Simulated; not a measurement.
Results of a calculation; reference values are marked as such.
Species: Cm+. Configuration: [Rn] 5f7 7s2 (the NIST ground configuration). Level of theory: Dirac Kohn-Sham, exchange-only PBE, spin-unpolarised, spherical densities, point nucleus; open shells fill j = l - 1/2 first (a radial shooting solver on a logarithmic mesh with Libxc functionals).

Spin-orbit splittings of the eigenvalues, e(l+1/2) - e(l-1/2), with zeta = 2 splitting/(2l+1) and mean radii in bohr:

shell  occ.  splitting (eV)  zeta (eV)  <r> j=l-1/2  <r> j=l+1/2
2p        6            4745       3163      0.04253      0.05333
3p        6            1106      737.1       0.1292       0.1486
3d       10           218.5      87.39       0.1278       0.1334
4p        6           294.5      196.3       0.2961       0.3337
4d       10           53.27      21.31       0.3287       0.3397
4f       14           14.38      4.109       0.3251       0.3304
5p        6           73.32      48.88       0.6352       0.7151
5d       10           10.92      4.370       0.7902       0.8179
5f        7           1.385     0.3957        1.215        1.254
6p        6           11.89      7.929        1.501        1.752
6d        0          0.7061     0.2824        2.727        2.894
7p        0           1.069     0.7128        4.420        5.104

Timing: the calculation behind this took 0.32 s of wall time on one thread (processor not recorded).
